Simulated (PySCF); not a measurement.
**AlSe⁺: a base run and its variants**

Base input, run as `OMP_NUM_THREADS=1 python input.py` with PySCF 2.14:

```python
from pyscf import gto, dft

mol = gto.M(
    atom='Al 0 0 0; Se 0 0 2.772',
    basis='sbkjc',
    ecp={'Al': 'sbkjc', 'Se': 'sbkjc'},
    charge=1,
    spin=2,
    verbose=4,
)
mf = dft.UKS(mol, xc='x3lyp')
mf = mf.density_fit(auxbasis='def2-universal-jkfit')
mf.kernel()
mf.mulliken_pop()
mf.dip_moment()
print('orbital energies (hartree):', [e[max(0, n-3):n+3].round(4) for e, n in zip(mf.mo_energy, mol.nelec)])
```

Base result: E(SCF) = -11.003548 Eh, 9 cycles, ⟨S²⟩ = 2.020. The bond length is a typed value, not an optimised one. The dipole of an ion depends on the origin. No search for the lowest solution was made.

Run time: 1.6 s on 1 thread of Arm Neoverse V1 (shared host), peak memory 0.14 GiB.

Each row names what differs from the base; energies in brackets are changes from the base.

```tsv
change	result	wall time (s)
Cartesian functions: off → on	E(SCF) = -11.003543 Eh (+0.0001 eV), 9 cycles, ⟨S²⟩ = 2.020	1.7
geometry: bond 2.772 → bond 5.544	E(SCF) = -10.994828 Eh (+0.2373 eV), 10 cycles, ⟨S²⟩ = 2.024	1.7
functional: x3lyp → pw91	E(SCF) = -11.040148 Eh, 10 cycles, ⟨S²⟩ = 2.004	1.6
basis set: sbkjc → ano-rcc-vdzp; core potential: on → off; spin-free X2C: off → on	E(SCF) = -2672.363489 Eh, 11 cycles, ⟨S²⟩ = 2.013	4.7
functional: x3lyp → scan	E(SCF) = -11.024541 Eh, 13 cycles, ⟨S²⟩ = 2.025	2.4
point-group symmetry: off → on	not converged: SCF after 50 cycles	4.6
basis set: sbkjc → x2c-svpall; core potential: on → off; spin-free X2C: off → on	E(SCF) = -2671.837230 Eh, 11 cycles, ⟨S²⟩ = 2.014	4.6
functional: x3lyp → olyp	not converged: SCF after 50 cycles	3.7
step after the SCF: analyze → mp2; SCF type: UKS → UHF; functional: x3lyp → none (Hartree–Fock); frozen orbitals: default → 0	E(SCF) = -10.795471 Eh, 11 cycles, E(MP2) − E(SCF) = -0.03051 Eh, ⟨S²⟩ = 2.076	0.79
cycle limit: 50 → 2 [unsound on purpose]	not converged: SCF after 2 cycles	1
cycle limit: 50 → 5	not converged: SCF after 5 cycles	1.2
initial guess: minao → atom	E(SCF) = -11.003548 Eh (+0.0000 eV), 9 cycles, ⟨S²⟩ = 2.020	1.6
geometry: bond 2.772 → bond 8.316	E(SCF) = -10.992351 Eh (+0.3047 eV), 15 cycles, ⟨S²⟩ = 2.079	2
basis set: sbkjc → cc-pvdz; core potential: on → off	E(SCF) = -2643.540735 Eh, 11 cycles, ⟨S²⟩ = 2.014	4.1
convergence threshold: default → 1e-16 [unsound on purpose]	not converged: SCF after 50 cycles	4.5
functional: x3lyp → m06l	not converged: SCF after 50 cycles	6.5
charge: 1 → 2; spin (2S): 2 → 3 [another spin of the ion may lie lower] [a high spin state]	E(SCF) = -10.471829 Eh (+14.4688 eV), 8 cycles, ⟨S²⟩ = 3.770	1.5
basis set: sbkjc → crenbl [with its own core potential]	E(SCF) = -135.741246 Eh, 11 cycles, ⟨S²⟩ = 2.018	3
spin-free X2C: off → on [unsound on purpose]	stops with NotImplementedError	0.73
step after the SCF: analyze → tda; number of roots: default → 6	E(SCF) = -11.003548 Eh (+0.0000 eV), 9 cycles, ⟨S²⟩ = 2.020, first excitations without spin–orbit coupling 0.04, 3.06, 3.12, 3.46, 3.47 eV	2.9
functional: x3lyp → m11	stops with KeyError ("LibXCFunctional: name 'M11' not found.")	0.67
cycle limit: 50 → 3 [unsound on purpose]	not converged: SCF after 3 cycles	1.1
geometry: bond 2.772 → bond 3.105	E(SCF) = -10.998650 Eh (+0.1333 eV), 10 cycles, ⟨S²⟩ = 2.014	1.6
```

Problem. Order these changes by how far they move the SCF energy from the base, largest first: (1) Cartesian functions: off → on; (2) geometry: bond 2.772 → bond 3.105; (3) geometry: bond 2.772 → bond 5.544; (4) geometry: bond 2.772 → bond 8.316.

Solution. (4) +0.3047 eV, (3) +0.2373 eV, (2) +0.1333 eV, (1) +0.0001 eV.
